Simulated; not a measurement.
Born–Oppenheimer molecular dynamics of CH$_{5}$Cl$_{2}$Ga (9 atoms, charge 0, multiplicity 1). It starts at the highest image of a converged band. Of that band: Beside the main top the profile has a ripple of under 15 meV (maxima at images 1, 5), which may be a very shallow well or noise. Neighbouring images differ by up to 1.4 eV, so the band resolves the path poorly. A vibrational analysis at the climbing image gives one clearly imaginary mode, 1497i cm⁻¹: a first-order saddle point.

All numbers below come from RKS r2SCAN/def2-SVP.

| Item | Value |
| --- | --- |
| ensemble | NVE (velocity Verlet) |
| time step | 0.5 fs |
| steps asked | 200 |
| starting velocities drawn for | 100 K |
| seed | 9056 |

First frame:

```xyz
9
Properties=species:S:1:pos:R:3
Ga -0.094 -0.389 0.096
C -0.035 -0.026 2.192
H -1.026 0.397 2.411
H 0.196 -0.750 2.997
H 0.753 0.742 2.243
Cl 1.681 0.288 -0.891
Cl -2.041 -0.033 -0.718
H 0.077 -2.048 0.582
H 0.059 -1.340 1.442
```

Question: What does the run give?

Answer: All steps were run.

```yaml
steps_done: 200
time_covered: 100 fs
mean_temperature_over_the_second_half: 1622 K
spread_of_the_potential_energy_over_the_second_half: 10.5 meV per atom
mean_potential_energy_of_the_second_half_above_the_start: -153.0 meV per atom
```

The conserved energy stayed within 0.053 meV per atom of its start (net change 0.0043 meV per atom), so the integration is sound. The kinetic energy rose, since the run started high on the potential surface and went downhill. It ends in pieces (CH3Cl2Ga + H2), so much of that is their flight and rotation, not heat. A run of 0.1 ps of so small a system gives no equilibrium averages. The orbitals stay closed-shell, which can raise the energy where a bond breaks towards radicals; this wasn't checked here.

Question: What happens to the structure?

Answer: Between its relaxed ends the band would form Ga1–H8, C2–H9 and break Ga1–C2, H8–H9. These pairs go: Ga1–H8 1.74 → 10.01 Å, C2–H9 1.52 → 10.96 Å, Ga1–C2 2.13 → 1.83 Å, H8–H9 1.11 → 0.78 Å. In the last frame they stand as before the step (other bonds may differ from the relaxed reactants and products). Also parted: Ga1–H9 1.65 → 10.78 Å. It ends as CH3Cl2Ga + H2. Pairs count as bonded within 1.25 times the sum of covalent radii (0.12 Å more for H–H). This is one draw of velocities; another would differ in detail.

Question: How do temperature and energy run in time?

Answer: 
```json
{"time (fs)": "0", "T (K)": "100", "potential energy less start (eV)": "0.000", "conserved less start (meV/atom)": "0.00"}
{"time (fs)": "3", "T (K)": "80", "potential energy less start (eV)": "0.018", "conserved less start (meV/atom)": "0.02"}
{"time (fs)": "6", "T (K)": "121", "potential energy less start (eV)": "-0.018", "conserved less start (meV/atom)": "0.04"}
{"time (fs)": "9", "T (K)": "321", "potential energy less start (eV)": "-0.199", "conserved less start (meV/atom)": "0.03"}
{"time (fs)": "12", "T (K)": "687", "potential energy less start (eV)": "-0.531", "conserved less start (meV/atom)": "0.00"}
{"time (fs)": "15", "T (K)": "1094", "potential energy less start (eV)": "-0.899", "conserved less start (meV/atom)": "-0.03"}
{"time (fs)": "18", "T (K)": "1354", "potential energy less start (eV)": "-1.135", "conserved less start (meV/atom)": "-0.05"}
{"time (fs)": "21", "T (K)": "1465", "potential energy less start (eV)": "-1.235", "conserved less start (meV/atom)": "-0.03"}
{"time (fs)": "24", "T (K)": "1491", "potential energy less start (eV)": "-1.258", "conserved less start (meV/atom)": "0.01"}
{"time (fs)": "27", "T (K)": "1503", "potential energy less start (eV)": "-1.269", "conserved less start (meV/atom)": "0.02"}
{"time (fs)": "30", "T (K)": "1508", "potential energy less start (eV)": "-1.274", "conserved less start (meV/atom)": "0.00"}
{"time (fs)": "33", "T (K)": "1509", "potential energy less start (eV)": "-1.275", "conserved less start (meV/atom)": "-0.02"}
{"time (fs)": "36", "T (K)": "1498", "potential energy less start (eV)": "-1.265", "conserved less start (meV/atom)": "-0.01"}
{"time (fs)": "39", "T (K)": "1502", "potential energy less start (eV)": "-1.268", "conserved less start (meV/atom)": "0.02"}
{"time (fs)": "42", "T (K)": "1539", "potential energy less start (eV)": "-1.301", "conserved less start (meV/atom)": "0.02"}
{"time (fs)": "45", "T (K)": "1575", "potential energy less start (eV)": "-1.334", "conserved less start (meV/atom)": "0.00"}
{"time (fs)": "48", "T (K)": "1609", "potential energy less start (eV)": "-1.366", "conserved less start (meV/atom)": "-0.02"}
{"time (fs)": "51", "T (K)": "1638", "potential energy less start (eV)": "-1.392", "conserved less start (meV/atom)": "0.00"}
{"time (fs)": "54", "T (K)": "1663", "potential energy less start (eV)": "-1.414", "conserved less start (meV/atom)": "0.02"}
{"time (fs)": "57", "T (K)": "1682", "potential energy less start (eV)": "-1.431", "conserved less start (meV/atom)": "0.01"}
{"time (fs)": "60", "T (K)": "1683", "potential energy less start (eV)": "-1.432", "conserved less start (meV/atom)": "-0.01"}
{"time (fs)": "63", "T (K)": "1659", "potential energy less start (eV)": "-1.411", "conserved less start (meV/atom)": "-0.03"}
{"time (fs)": "66", "T (K)": "1588", "potential energy less start (eV)": "-1.347", "conserved less start (meV/atom)": "0.00"}
{"time (fs)": "69", "T (K)": "1516", "potential energy less start (eV)": "-1.281", "conserved less start (meV/atom)": "0.03"}
{"time (fs)": "72", "T (K)": "1516", "potential energy less start (eV)": "-1.281", "conserved less start (meV/atom)": "0.02"}
{"time (fs)": "75", "T (K)": "1579", "potential energy less start (eV)": "-1.338", "conserved less start (meV/atom)": "-0.01"}
{"time (fs)": "78", "T (K)": "1664", "potential energy less start (eV)": "-1.415", "conserved less start (meV/atom)": "-0.02"}
{"time (fs)": "81", "T (K)": "1738", "potential energy less start (eV)": "-1.482", "conserved less start (meV/atom)": "0.00"}
{"time (fs)": "84", "T (K)": "1791", "potential energy less start (eV)": "-1.530", "conserved less start (meV/atom)": "0.01"}
{"time (fs)": "87", "T (K)": "1778", "potential energy less start (eV)": "-1.518", "conserved less start (meV/atom)": "-0.01"}
{"time (fs)": "90", "T (K)": "1668", "potential energy less start (eV)": "-1.419", "conserved less start (meV/atom)": "-0.02"}
{"time (fs)": "93", "T (K)": "1520", "potential energy less start (eV)": "-1.285", "conserved less start (meV/atom)": "0.00"}
{"time (fs)": "96", "T (K)": "1435", "potential energy less start (eV)": "-1.208", "conserved less start (meV/atom)": "0.02"}
{"time (fs)": "99", "T (K)": "1431", "potential energy less start (eV)": "-1.204", "conserved less start (meV/atom)": "0.03"}
```

Run time: 8.7 min on 4 threads of Arm Neoverse V1, with other jobs on the host, peak memory 0.18 GiB.
